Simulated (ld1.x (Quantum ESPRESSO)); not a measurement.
Plane-wave convergence, PAW potential for H

hydrogen, PAW, made with ld1.x (Quantum ESPRESSO) 7.5 (LDA (PZ), non-relativistic). Core none, reference 1s0.5 (charge +0.5). Waves: 1s (bound): rcut 0.75, rcutus 1.00 bohr; 1s channel at 1.45 Ry: rcut 0.75, rcutus 1.00 bohr; 2p channel at 0.05 Ry: rcut 0.75, rcutus 0.90 bohr; 2p channel at 2.1 Ry: rcut 0.75, rcutus 0.90 bohr. Local part: all-electron potential smoothed inside 0.70 bohr (lloc = -1). Core correction: none. Augmentation charge: BESSEL, radius 0.80 bohr.

The pseudo-atom Hamiltonian at the reference potential is diagonalised in spherical Bessel functions j_l(qr) that vanish at 20 bohr, with q² up to the cutoff. All-electron valence levels (Ry): 1s -0.9067.

Q: How do the lowest levels (Ry) of each channel move with the cutoff, and are there ghosts?

A:

| cutoff (Ry) | s #1 | s #2 | p #1 | d #1 | d #2 | f #1 | Σ f·Δε (mRy) |
| --- | --- | --- | --- | --- | --- | --- | --- |
| 8 | -0.8480 | -0.1172 | -0.1159 | -0.0088 | 0.0853 | 0.0428 | 29.3 |
| 10 | -0.8652 | -0.1191 | -0.1161 | -0.0088 | 0.0853 | 0.0428 | 20.8 |
| 12 | -0.8778 | -0.1204 | -0.1161 | -0.0088 | 0.0853 | 0.0428 | 14.4 |
| 15 | -0.8869 | -0.1214 | -0.1162 | -0.0088 | 0.0853 | 0.0428 | 9.9 |
| 18 | -0.8960 | -0.1223 | -0.1162 | -0.0088 | 0.0853 | 0.0428 | 5.4 |
| 21 | -0.8997 | -0.1227 | -0.1162 | -0.0088 | 0.0853 | 0.0428 | 3.5 |
| 25 | -0.9023 | -0.1230 | -0.1163 | -0.0088 | 0.0853 | 0.0428 | 2.2 |
| 30 | -0.9046 | -0.1232 | -0.1163 | -0.0088 | 0.0853 | 0.0428 | 1.0 |
| 35 | -0.9058 | -0.1233 | -0.1163 | -0.0088 | 0.0853 | 0.0428 | 0.4 |
| 40 | -0.9063 | -0.1234 | -0.1163 | -0.0088 | 0.0853 | 0.0428 | 0.2 |
| 45 | -0.9065 | -0.1234 | -0.1163 | -0.0088 | 0.0853 | 0.0428 | 0.1 |
| 400 | -0.9067 | -0.1234 | -0.1163 | -0.0088 | 0.0853 | 0.0428 | 0.0 |

Result: no extra level below or beside the all-electron valence levels (s, p, d, f tested); 10 mRy is reached at 15 Ry and 1 mRy at 35 Ry.

Time and hardware: the calculation behind this took 0.46 s (wall time) on one thread (processor not recorded).
